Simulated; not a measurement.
Relaxation path of [OH3]+ (start shape: T-shaped). Calculation: CAM-B3LYP/def2-TZVP, restricted as run.

```xyz
4

O     -0.2387     0.0000     0.0000
H     -0.2387     0.0000     0.9548
H     -0.2387     0.0000    -0.9548
H      0.7161     0.0000     0.0000
```
Charge +1, spin multiplicity 1.

Energy above the end point at the optimiser's evaluations (trial steps that it rejected included):

(evaluation, kcal/mol): (1, 40.72); (2, 29.80); (3, 1.99); (4, 1.38); (5, 0.97); (6, 0.77); (7, 0.08); (8, 0.08); (9, 0.00); (10, 0.00)

Distances along the way (Å):

```json
[
 {"evaluation": "1", "O1–H4": "0.95", "O1–H2": "0.95", "O1–H3": "0.95"},
 {"evaluation": "2", "O1–H4": "0.99", "O1–H2": "0.98", "O1–H3": "0.98"},
 {"evaluation": "4", "O1–H4": "0.96", "O1–H2": "0.96", "O1–H3": "0.96"},
 {"evaluation": "6", "O1–H4": "0.98", "O1–H2": "0.98", "O1–H3": "0.98"},
 {"evaluation": "8", "O1–H4": "0.98", "O1–H2": "0.98", "O1–H3": "0.98"},
 {"evaluation": "10", "O1–H4": "0.98", "O1–H2": "0.98", "O1–H3": "0.98"}
]
```

Outcome: the intended bonds are there, in a shape that is pyramidal, angles summing to 342°; minimum (C3v). The run left the plane of its flat start without a push: numerical noise or an electronic solution of lower symmetry broke it.
